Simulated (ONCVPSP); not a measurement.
## What one change does to a pseudopotential (U, ONCV)

- Element: U (Z = 92)
- Generator: ONCVPSP 4.0.1
- Type: optimised norm-conserving Vanderbilt (ONCV)
- Functional: PBE
- Relativity: scalar-relativistic
- Frozen core: [Xe] 4f14 5d10
- Valence charge: 14
- Reference configuration: 5f3 6s2 6p6 6d1 7s1 (charge +1)
- Partial waves: 6s+7s: rc 2.05 bohr, ncon 4, nbas 7, qcut 5.1 1/bohr, 2 projectors; 6p: rc 2.50 bohr, ncon 4, nbas 8, qcut 6.9 1/bohr, 2 projectors, debl 3.1 Ha; 6d: rc 4.00 bohr, ncon 4, nbas 9, qcut 3.4 1/bohr, 2 projectors, debl 2.2 Ha; 5f: rc 2.00 bohr, ncon 3, nbas 7, qcut 7.9 1/bohr, 1 projector
- Local potential: polynomial inside 1.60 bohr (lpopt 3, dvloc0 4 Ha)
- Core correction: Teter function, fcfact 3.75, rcfact 1.6

All-electron outer shells of the reference configuration (PBE, scalar-relativistic, ld1.x):

| shell | level (eV) | outermost node (bohr) | outermost maximum (bohr) |
| --- | --- | --- | --- |
| 5d | -105.03 | 0.43 | 0.80 |
| 6s | -53.94 | 0.78 | 1.35 |
| 6p | -29.31 | 0.89 | 1.61 |
| 5f | -9.38 | 0.44 | 1.05 |
| 7s | -9.29 | 1.74 | 3.33 |
| 6d | -7.87 | 1.07 | 2.35 |

Change: all radii but the core radius scaled by about 1.16 (s 2.38, p 2.90, d 4.64, f 2.32 bohr); local potential polynomial inside 1.86 bohr (lpopt 3, dvloc0 4 Ha).

Cutoffs: the cutoffs (Ha) at which the residual kinetic energy of the hardest occupied pseudo-wave falls to 1 and 0.1 mHa per electron; they do not see the model core or the augmentation charge, which bear on the density cutoff. Errors are all-electron minus pseudo energies relative to the spin-unpolarised reference configuration.

Task: Predict the effect on cutoff, ghosts and configuration errors.

Result: The potential gets softer (26 Ha and 29 Ha → 23 Ha and 26 Ha); the lowest positive-energy flag moves from d at 16.6 eV to none; of the 4 tests that both files solve, the error grows in 2 and shrinks in 1 by more than 15 % and 0.3 meV (median size 8.1 → 10.9 meV); neither file shows a bound ghost. A larger radius leaves more room for a smooth pseudo-wave, so fewer plane waves are needed.

| quantity | base | changed |
| --- | --- | --- |
| cutoff, loose | 26 Ha | 23 Ha |
| cutoff, tight | 29 Ha | 26 Ha |
| loose cutoff by channel | s 11 Ha, p 12 Ha, d 4.0 Ha, f 26 Ha | s 9.3 Ha, p 13 Ha, d 3.6 Ha, f 23 Ha |
| bound ghosts | none | none |
| GHOST(+) flags under 300 eV | d at 16.6 eV, s at 159.0 eV | none |
| error for 5f3 6s2 6p6 6d1 7s2, meV [ΔE -6.71 eV] | +1.9 | -0.2 |
| error for 5f3 6s2 6p6 6d1 7s0, meV [ΔE 12.05 eV] | -13 | -18 |
| error for 5f3 6s2 6p6 6d0 7s0, meV [ΔE 30.19 eV] | -18 | +35 |
| error for 5f3 6s2 6p6 6d1 7s1 7p1, meV [ΔE -3.52 eV] | +2.9 | +3.3 |
| rms error of d²Exc/dni dnj with the model core, mHa | 1.72 | 1.93 |

Of two timed runs behind this, the shorter took 11 s of wall time and the longer 12 s, on one thread (processor not recorded).
